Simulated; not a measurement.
Reactions of C$_{4}$H$_{9}$Al, SMILES `CCC=[CH][AlH2]`.

Isolated molecules relaxed with PBE0-D4/def2-TZVP; ΔE leaves out vibrations. CBS: MP2 limit from def2 TZ/QZ plus the TZ coupled-cluster correction, frozen cores. This one scheme is used for every species. Double bonds are as drawn, so ΔE can hold a change between cis and trans. Functionals use def2-TZVPP. B3LYP here is the variant with VWN-RPA as its local correlation; programs differ in this. Triplets are unrestricted, without spin–orbit coupling. Elements past krypton have def2 core potentials. For Sb outer-core shells are correlated without core-valence functions, which leaves a few kJ/mol of doubt a bond. One conformer a species, not always the lowest. Close contacts that the SMILES don't draw, and that count in the energies: Al···F 2.01 Å in `CB(F)[NH][AlH2]`.

```csv
reaction,CCSD/CBS(def2) (kJ/mol),ωB97M-V (kJ/mol),B3LYP-D4 (kJ/mol),B2PLYP (kJ/mol)
`CC/C=[CH]/[AlH2]` + H₂ → `C/C=[CH]/[AlH2]` + CH₄,-72,-71,-73,-75
`CC/C=[CH]/[AlH2]` + `[NH2][SbH2]` → `CC[NH][SbH2]` + `C=[CH][AlH2]`,41,43,41,42
`CC/C=[CH]/[AlH2]` + `FCCF` → `CC(F)CF` + `C/C=[CH]/[AlH2]`,-19,-21,-18,-19
`CC/C=[CH]/[AlH2]` + `NCS` → `NC[S][AlH2]` + `C=CCC`,-105,-103,-104,-103
`CC/C=[CH]/[AlH2]` + `C=N` → `C=[N][AlH2]` + `C=CCC`,-69,-69,-75,-74
`CC/C=[CH]/[AlH2]` → `C/C=[CH]/[AlH2]` + `[CH2]` (triplet),424,436,426,424
`CC/C=[CH]/[AlH2]` + HCl → `[AlH2]/[CH]=C/Cl` + ethane,20,16,11,11
`CC/C=[CH]/[AlH2]` + `CB(N)F` → `CB(F)[NH][AlH2]` + `C=CCC`,-83,-81,-74,-77
```

Task: Give the CCSD(T)/CBS values in the same order. (Estimate.)

Result: Computed: -68, 40, -19, -106, -67, 435, 18, -84 kJ/mol.

Largest T1 diagnostic: 0.015, for `C=[N][AlH2]`.

Wall-clock times of runs on species here (2 to 14 atoms): PBE0-D4/def2-TZVPP single point (20 runs), 0.05 to 4 s each; B97M-V/def2-TZVPP single point (18 runs), 0.15 to 12 s each; PBE0-D4/def2-TZVP relaxation (20 runs), 0.15 to 71 s each; PBE0-D4/def2-TZVP vibrational analysis (18 runs), 0.15 s to 3.1 min each. They ran on 2 to 4 threads of various AMD EPYC, Arm Neoverse and Intel Xeon processors (where recorded). Some hosts were shared with other jobs. The program was a development build.
